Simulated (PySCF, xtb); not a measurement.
1,2-dichlorocyclobutene (C4H4Cl2), SMILES ClC1=C(Cl)CC1.

GFN2-xTB in xtb at its own geometry gives an orbital gap of 4.24 eV and a dipole moment of 2.33 D.

Geometry optimised at B3LYP-D3(BJ)/def2-SVP.

**Question.** What does PySCF with PBE0/def2-TZVP give? (Estimate from the structure and the level; the computed values follow.)

**Answer.** gap 6.82 eV (levels -6.96 and -0.14 eV), dipole 2.13 D.
